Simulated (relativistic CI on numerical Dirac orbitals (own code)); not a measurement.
**Mt⁵³⁺: q coefficients and field-shift factors**

Method of calculation: Dirac-Coulomb-Breit CI, KLI orbitals optimised for each configuration, derivatives by finite differences, unscaled Slater integrals, QED left out (own radial code, finite nucleus).

Configuration list (outside the closed core [Ar] 3d10): 4s²4p⁶4d¹⁰4f¹⁰, 4s²4p⁶4d⁹4f¹¹, 4s²4p⁵4d¹⁰4f¹¹, 4s4p⁶4d¹⁰4f¹¹, 4p⁶4d¹⁰4f¹², 4p⁶4d¹⁰4f¹⁰5s². Levels of other configurations are missing.

With x = (α/α₀)² − 1 an excitation energy changes as ω = ω₀ + qx; K = 2q/ω₀ is the relative enhancement. Terms are leading LS components, so labels can repeat. The field-shift factor is F = δν/δ⟨r²⟩ for the transition from the lowest level.

Lowest level 4s²4p⁶4d¹⁰4f¹⁰ ⁵I8.

| Level | ω₀ (cm⁻¹) | q (cm⁻¹) | F (GHz/fm²) |
| --- | --- | --- | --- |
| 4s²4p⁶4d¹⁰4f¹⁰ ³G5 | 66454 | 3086 | 4.41 |
| 4s²4p⁶4d¹⁰4f¹⁰ ³D2 | 76414 | 2486 | 4.56 |
| 4s²4p⁶4d¹⁰4f¹⁰ ³H6 | 114600 | 15670 | 10.6 |
| 4s²4p⁶4d¹⁰4f¹⁰ ³F4 | 130837 | 13920 | 10.9 |
| 4s²4p⁶4d¹⁰4f¹⁰ ³F4 | 137758 | 9808 | 10.5 |
| 4s²4p⁶4d¹⁰4f¹⁰ ¹D2 | 193264 | 23820 | 17.2 |
| 4s²4p⁶4d¹⁰4f¹⁰ ⁵I7 | 256801 | 254800 | 81.5 |
| 4s²4p⁶4d¹⁰4f¹⁰ ⁵I8 | 289870 | 243900 | 81.2 |
| 4s²4p⁶4d¹⁰4f¹⁰ ³P0 | 295814 | 40380 | 27.3 |
| 4s²4p⁶4d¹⁰4f¹⁰ ⁵F5 | 319519 | 260200 | 86.3 |
| 4s²4p⁶4d¹⁰4f¹⁰ ³G4 | 322217 | 256200 | 85.5 |
| 4s²4p⁶4d¹⁰4f¹⁰ ⁵G6 | 327778 | 257500 | 86.5 |
| 4s²4p⁶4d¹⁰4f¹⁰ ³L9 | 330409 | 241900 | 83.7 |

At this charge energies of transitions that change n are usually good to better than 1 %, and those within a shell (Δn = 0) to a few per cent.

(1) Which transition from the lowest level has the largest |K|?

Answers

(1) 4s²4p⁶4d¹⁰4f¹⁰ ⁵I7 at 256801 cm⁻¹, K = 1.98.
